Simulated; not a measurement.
Harmonic frequencies (cm⁻¹) at PBE0-D4/def2-TZVP from the program: 65, 94, 94, 175, 175, 205, 243, 243, 369, 383, 383, 428, 463, 463, 597, 606, 607, 654, 757, 757, 763, 1088, 1088, 1385, 1438, 1464, 1464, 1532, 1532, 1536, 3000, 3066, 3067, 3568, 3568, 3571, 3676, 3677, 3677.

Each molecule was computed in one conformer, which needn't be the lowest.

(1) Which molecule is it?
A. `[NH]=[V]([NH2])([NH2])[Cl]`
B. `[NH]=[V]([NH2])([OH])[OH]`
C. `C[N]=[V]([NH2])([NH2])[NH2]`
D. `[NH]=[V]([NH2])([NH2])[NH2]`

Answers

(1) C.

Wall times of runs on species here: PBE0-D4/def2-TZVP vibrational analysis (4 runs), 2.3 to 3.1 min each. They ran on 2 to 4 threads of AMD EPYC 7R13 or Arm Neoverse V2 (where recorded), plus one NVIDIA H100 GPU for 2 of the runs. Some shared hosts and GPUs; development build.
